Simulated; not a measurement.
`BC(=N)F` + `C=NC=O` → `BC(=O)N=C` + `N=CF`  (formal exchange of groups at a B–C bond)

Computed with an electronic-structure code on PBE0-D4/def2-TZVP structures; ΔE is electronic, products minus reactants. CCSD(T)/CBS adds triple-zeta CCSD(T) − MP2 to the extrapolated MP2 energy (def2 sets, frozen cores). This one scheme is used for every species. One conformer a species, not always the lowest. Close contacts that the SMILES don't draw, and that count in the energies: O···B 1.66 Å in `BC(=O)N=C`.

`BC(=N)F`:

```xyz
7

B     0.858   -0.182    0.431
C    -0.316    0.427   -0.398
N    -1.472   -0.051   -0.510
F    -0.109    1.646   -0.916
H     1.525    0.524    1.120
H     1.012   -1.364    0.417
H    -1.498   -1.000   -0.144
```

`C=NC=O`:

Cartesian coordinates in Å:
```
C 1.044 -0.435 0.212
N -0.052 -0.574 -0.390
C -1.072 0.363 -0.270
O -1.018 1.489 -0.681
H 1.247 0.393 0.898
H 1.836 -1.166 0.052
H -1.985 -0.070 0.179
```

`BC(=O)N=C`:

Cartesian coordinates in Å:
```
B -0.572 1.737 -0.088
C -0.408 0.212 -0.036
O -1.327 0.533 0.765
N -0.031 -0.987 -0.394
C 0.874 -1.787 -0.053
H 0.172 2.391 0.582
H -1.252 2.203 -0.952
H 1.565 -1.577 0.765
H 0.979 -2.726 -0.590
```

`N=CF`:

```xyz
5

N     0.835    0.074   -0.458
C    -0.208   -0.181    0.166
F    -0.406   -1.398    0.660
H     0.837    1.041   -0.769
H    -1.057    0.464    0.401
```

```
    species  CCSD(T)/CBS(def2) energy (Eh)
  `BC(=N)F`                     -219.09487
   `C=NC=O`                     -207.73730
`BC(=O)N=C`                     -233.10780
     `N=CF`                     -193.72220
```

Problem. Work out ΔE.

Solution. ΔE = (-233.10780) + (-193.72220) − (-219.09487) − (-207.73730) = 0.00217 Eh = +5.7 kJ/mol.

Largest T1 diagnostic among the species: 0.018.

From BLYP to BHLYP (50 % exact exchange), in def2-TZVPP and without D4, ΔE moves by +16.5 kJ/mol. In def2-TZVPP, CCSD(T) changes the Hartree–Fock value by −34.4 kJ/mol (the triples alone add −5.7 kJ/mol) and MP2 changes it by −39.5 kJ/mol.

Wall times of runs on species here (5 to 9 atoms): PBE0-D4/def2-TZVPP single point (4 runs), 0.75 to 3 s each; PBE0-D4/def2-TZVP relaxation (4 runs), 7 to 45 s each; CCSD(T)/def2-TZVPP single point (4 runs), 5.5 to 89 s each; PBE0-D4/def2-TZVP vibrational analysis (4 runs), 18 s to 1.9 min each. They ran on 2 threads of various Arm Neoverse processors. The hosts were shared with other jobs. The program was a development build.
